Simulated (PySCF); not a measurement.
## Shieldings and the share of exact exchange

Molecule: SMILES [CH3][AlH2-][AsH3+], CH$_{8}$AlAs.

Molfile (atoms numbered from 1):
```
CH8AlAs
     RDKit          3D

 11 10  0  0  0  0  0  0  0  0999 V2000
   -1.8231    0.3282    0.1784 C   0  0  0  0  0  0  0  0  0  0  0  0
   -0.4866   -0.9857   -0.4395 Al  0  0  0  0  0  4  0  0  0  0  0  0
    1.7541    0.3121    0.0918 As  0  0  0  0  0  4  0  0  0  0  0  0
   -2.8370   -0.0961    0.0712 H   0  0  0  0  0  0  0  0  0  0  0  0
   -1.8085    1.2634   -0.4050 H   0  0  0  0  0  0  0  0  0  0  0  0
   -1.7044    0.5887    1.2434 H   0  0  0  0  0  0  0  0  0  0  0  0
   -0.1866   -1.1340   -2.0092 H   0  0  0  0  0  0  0  0  0  0  0  0
   -0.1264   -2.2399    0.4956 H   0  0  0  0  0  0  0  0  0  0  0  0
    2.0486    0.7730    1.5016 H   0  0  0  0  0  0  0  0  0  0  0  0
    3.0607   -0.4083   -0.1442 H   0  0  0  0  0  0  0  0  0  0  0  0
    2.1147    1.6013   -0.6100 H   0  0  0  0  0  0  0  0  0  0  0  0
  1  2  1  0
  2  3  1  0
  1  4  1  0
  1  5  1  0
  1  6  1  0
  2  7  1  0
  2  8  1  0
  3  9  1  0
  3 10  1  0
  3 11  1  0
M  CHG  2   2  -1   3   1
M  END
```

GIAO shieldings (ppm, equivalent atoms averaged) in PySCF on the PBE0-D3(BJ)/def2-SVP geometry, basis pcSseg-2, gas phase, non-relativistic:

```csv
functional,exact exchange (%),σ(Al2),σ(As3)
BLYP,0,390.8,1690.4
BP86,0,398.1,1722.0
PBE,0,398.5,1735.0
PBE0,25,414.4,1776.4
mPW1PW91,25,414.3,1764.4
BHandHLYP,50,421.6,1777.6
HF,100,455.9,1851.8
```

(1) Fit each shielding as a line in the percentage of exact exchange.

(2) What does the line predict for B3LYP (20 %), and what does the run give?

Answers

(1) σ(Al2) = 396.6 + 0.59 x (rms 3.3 ppm); σ(As3) = 1721.8 + 1.33 x (rms 16.2 ppm). The functionals also differ in their semilocal parts, which the line can't hold; Hartree–Fock has no correlation at all.

(2) σ(Al2): 408.4 predicted, 403.2 computed; σ(As3): 1748.4 predicted, 1727.3 computed ppm.

Time and hardware: 8 timed runs behind this (inputs of 11 atoms) took 18 to 35 s of wall time each (median 31 s), on one thread of Arm Neoverse V1 (where recorded). For example: HF/pcSseg-2 NMR shielding, 18 s; BHandHLYP/pcSseg-2 NMR shielding, 27 s; PBE0/pcSseg-2 NMR shielding, 28 s; B3LYP/pcSseg-2 NMR shielding, 33 s; PBE/pcSseg-2 NMR shielding, 35 s; BLYP/pcSseg-2 NMR shielding, 35 s. Each time covers all that its run computed. Some hosts were shared with other jobs, which can slow a run.
